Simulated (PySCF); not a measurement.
Heavy-atom effects in Sn2(F)4

Geometry:
```csv
atom,x (Å),y (Å),z (Å)
Sn1,0.297,0.468,1.619
F2,-1.555,0.010,2.045
F3,0.362,-1.207,0.277
Sn4,-0.275,-0.497,-1.647
F5,1.581,-0.045,-2.060
F6,-0.347,1.176,-0.304
```

[PySCF integrals, density fitting: GIAO shieldings; PBE0/pcJ-1 (dyall-v2z on Sn), isolated molecule, finite nuclei, structure from PBE0-D3(BJ)/def2-SVP]

Equivalent atoms are averaged.

Isotropic shieldings, Schrödinger Hamiltonian:
```
  atoms  σ (ppm)
Sn1/Sn4     3215
  F2/F5    195.3
  F3/F6    237.3
```

Problem. How do these values change with scalar relativity and with spin–orbit coupling?

Solution. 
```csv
atoms,place against the nearest atom past Zn,scalar change,spin change,"σ, full (ppm)"
Sn1/Sn4,itself,+46,+509,3770
F2/F5,bonded,-15.4,+8.9,188.8
F3/F6,bonded,-9.1,+13.6,241.8
```

Scalar change: spin-free X2C less non-relativistic. Spin change: spin–orbit X2C less spin-free X2C; at a heavy nucleus it also holds the spin-dependent field terms, which shield all compounds of the element alike (a few ppm at F already).

Problem. How much does spin–orbit coupling lower the total energy, and what happens to the HOMO–LUMO gap?

Solution. With screened-nuclear spin–orbit coupling the energy falls by 45.5 eV, nearly all of it in the cores of the heavy atoms; the gap goes from 6.21 to 6.19 eV.

Time and hardware: 3 timed runs behind this (PBE0/pcJ-1 Sn:dyall-v2z NMR shielding; inputs of 6 atoms) needed 2.4 to 9.7 min of wall time each, on one thread of Arm Neoverse V1. The hosts were shared with other jobs.
